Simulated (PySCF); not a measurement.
Ge(OH)4 (GeH4O4), SMILES [OH][Ge]([OH])([OH])[OH]. Heavy atoms are numbered as in [OH:1][Ge:2]([OH:3])([OH:4])[OH:5]. Hydrogens are named by the atom that carries them.

Geometry: ωB97X-D3(BJ)/def2-SVP. The isomer is the one that the SMILES or the coordinates give; other isomers of the formula were not compared. One conformer was computed; it need not be the lowest.

Method: PySCF with r2SCAN/def2-TZVP.

ESP charges are fitted to the potential on shells at 1.4 to 2.0 van der Waals radii. Atomic charges (e), one atom of each kind:

| atom | Mulliken | IAO | meta-Löwdin | Löwdin | ESP fit |
|---|---|---|---|---|---|
| O1 (OH) | -0.56 | -0.78 | -0.74 | -0.21 | -0.73 |
| Ge2 | 0.90 | 1.60 | 1.54 | 0.15 | 1.11 |
| H on O1 | 0.33 | 0.38 | 0.36 | 0.18 | 0.45 |
